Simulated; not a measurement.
`[NH2][Al]1[CH2][O]1` and `C[O][Al]1[CH2][O]1` differ in one atom or group.

PBE0-D4/def2-TZVP geometries, multiplicity 1. Each molecule was computed in one conformer, which needn't be the lowest.

```json
{"property": "LUMO energy (ωB97M-V/def2-TZVPP) / eV", "`[NH2][Al]1[CH2][O]1`": "0.67"}
{"property": "LUMO energy (PBE0/def2-TZVPP) / eV", "`[NH2][Al]1[CH2][O]1`": "-0.90"}
{"property": "HOMO energy (PBE0/def2-TZVPP) / eV", "`[NH2][Al]1[CH2][O]1`": "-6.30"}
{"property": "HOMO–LUMO gap (B3LYP/def2-TZVPP) / eV", "`[NH2][Al]1[CH2][O]1`": "4.92"}
{"property": "HOMO energy (PBE/def2-TZVPP) / eV", "`[NH2][Al]1[CH2][O]1`": "-5.06"}
{"property": "HOMO energy (ωB97M-V/def2-TZVPP) / eV", "`[NH2][Al]1[CH2][O]1`": "-8.56"}
```

(1) What does the change do to each property? (Estimate.)

Answers

(1) Computed: 
```csv
property,`C[O][Al]1[CH2][O]1`,shift
LUMO energy (ωB97M-V/def2-TZVPP) / eV,0.54,-0.13
LUMO energy (PBE0/def2-TZVPP) / eV,-1.11,-0.21
HOMO energy (PBE0/def2-TZVPP) / eV,-6.42,-0.12
HOMO–LUMO gap (B3LYP/def2-TZVPP) / eV,4.84,-0.08
HOMO energy (PBE/def2-TZVPP) / eV,-5.16,-0.10
HOMO energy (ωB97M-V/def2-TZVPP) / eV,-8.68,-0.12
```

With PBE0 the HOMO falls by 0.12 eV and the LUMO falls by 0.21 eV, so the gap narrows by about 0.09 eV. PBE moves the HOMO by -0.10 eV and ωB97M-V by -0.12 eV.

B3LYP here is the variant with VWN-RPA as its local correlation; programs differ in this.

Positive LUMOs are unbound, so they and the gaps depend on the basis.

Wall-clock times of runs on species here (8 to 10 atoms): PBE0-D4/def2-TZVPP single point (2 runs), 2.9 s each on 2 to 4 threads; B97M-V/def2-TZVPP single point, 9.5 s on 2 threads; PBE0-D4/def2-TZVP relaxation (2 runs), 30 to 70 s each on 2 to 4 threads; PBE0-D4/def2-TZVP vibrational analysis, 96 s on 2 threads. The processor was Arm Neoverse V1. The hosts were shared with other jobs. The program was a development build.
